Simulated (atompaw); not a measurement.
## Logarithmic derivatives: Er, PAW (atompaw)

atompaw 4.2.0.5 input, output lines left out:

```
Er 68
GGA-PBESOL scalarrelativistic loggrid 2001 logderivrange -14 5 476
6 6 5 4 0 0
6 0 1
6 1 1
5 2 0
4 3 12
0 0 0
c
c
c
c
v
v
c
c
c
v
v
c
v
v
v
3
2.15 1.65 2.10 1.55
n
n
n
y
2.1
n
custom polynom2 7 10 vanderbiltortho besselshape
4 -0.5 ultrasoft
2.15
2.15
1.85
2.15
0.80
2.15
1.40
1.40
```

The phase is arctan(r·u′/u) with u = r·R(r), unwrapped; energies in Ry, scanned from -14 to 5 Ry. A pole is an energy at which the radial function vanishes at the test radius. The pseudo phase is shifted by a multiple of π to meet the all-electron one at the reference energy, and phase errors are pseudo minus all-electron; the curves can meet again beyond the range given. Levels narrower than the energy grid can be missing from the lists of poles.

```csv
channel,radius (bohr),reference energy (Ry),"poles, all-electron","poles, pseudo",unbroken range about the reference energy with phases within 0.05 rad,phase error 1 Ry above the reference energy (rad)
s,2.15,-0.34,-3.53,-3.53,below 1.8,-0.002
p,2.15,-0.13,-1.20,"-1.20, 4.87",below 1.9,-0.003
d,2.15,-0.15,2.23,2.37,the whole range,+0.009
f,2.15,-0.35,-0.23,-0.23,below 3.0,+0.006
```

A Bessel basis up to 400 Ry misses an occupied level by 12.11 Ry, so cutoffs and ghosts were not judged.

Phases in the p channel:

| E (Ry) | all-electron | pseudo |
| --- | --- | --- |
| -14.00 | 1.439 | 1.435 |
| -13.04 | 1.434 | 1.429 |
| -12.08 | 1.427 | 1.423 |
| -11.12 | 1.420 | 1.416 |
| -10.16 | 1.411 | 1.407 |
| -9.20 | 1.401 | 1.396 |
| -8.24 | 1.389 | 1.383 |
| -7.28 | 1.372 | 1.367 |
| -6.32 | 1.350 | 1.344 |
| -5.36 | 1.316 | 1.311 |
| -4.40 | 1.256 | 1.251 |
| -3.44 | 1.103 | 1.097 |
| -2.48 | -0.139 | -0.145 |
| -1.52 | -1.489 | -1.489 |
| -0.56 | -1.667 | -1.668 |
| 0.40 | -1.765 | -1.766 |
| 1.36 | -1.872 | -1.884 |
| 2.32 | -2.062 | -2.192 |
| 3.28 | -2.604 | -3.931 |
| 4.24 | -3.819 | -4.594 |

The atompaw run behind this needed 71 s (wall time) on one thread (processor not recorded).
